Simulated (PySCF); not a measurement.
C₃H₃, charge +1, singlet (the propargyl cation, HC≡C–CH₂⁺, not the more stable cyclopropenyl isomer), at the geometry optimised at the base level (a state made from the parent by changing its charge). Base run: HF/6-31G, frequencies (PySCF).

The PySCF input:
```python
from pyscf import gto, scf
from pyscf.hessian import thermo

mol = gto.M(
    atom='''
C     1.30428417   -0.18722879    0.15079778
C     0.10413761   -0.01494886    0.01204011
C    -1.21447088    0.17433618   -0.14041381
H     2.35024017   -0.33737481    0.27172836
H    -1.59012998    1.01390676   -0.70048586
H    -1.92381557   -0.50948311    0.29421306
''',
    basis='6-31g',
    charge=1,
    verbose=3,
)

mf = scf.RHF(mol)
mf.kernel()
hess = mf.Hessian().kernel()
freq = thermo.harmonic_analysis(mf.mol, hess)
thermo.dump_normal_mode(mf.mol, freq)
th = thermo.thermo(mf, freq['freq_au'], 298.15, 101325)
thermo.dump_thermo(mf.mol, th)
```

Variants of this job, named by their change:

```
change                                             lowest frequency (cm⁻¹, imaginary negative)  highest frequency (cm⁻¹)  ZPE (kcal/mol)  G - E (kcal/mol)  S (cal/mol/K)  symmetry number
-------------------------------------------------  -------------------------------------------  ------------------------  --------------  ----------------  -------------  ---------------
base                                                                                       346                      3567           29.21             14.78           58.1                2
rotations projected out = off                                                               -8                      3567           29.21             11.43           71.3                2
temperature (K) = 100                                                                      346                      3567           29.21             25.31           47.0                2
isotope = D at atom 4                                                                      322                      3423           27.25                 -              -                -
temperature (K) = 1000                                                                     346                      3567           29.21            -34.19           79.4                2
basis, same geometry = STO-3G                                                              183                      4003           29.86             15.00           60.8                2
pressure (Pa) = 100                                                                        346                      3567           29.21             10.68           71.8                2
geometry = the start, not optimised at this level                                          374                      3542           28.96             14.15           59.2                1
geometry = optimised, then all atoms displaced                                            -713                      4886           24.81              9.91           59.3                1
```

Harmonic values, unscaled, for an ideal gas; the base geometry was optimised at the base level, and rows that don't name a geometry use it. With rotations not projected out, they remain as near-zero modes (the -8 cm⁻¹ is one), and those with real frequencies are counted again as vibrations, so that row's S and G - E are artefacts.
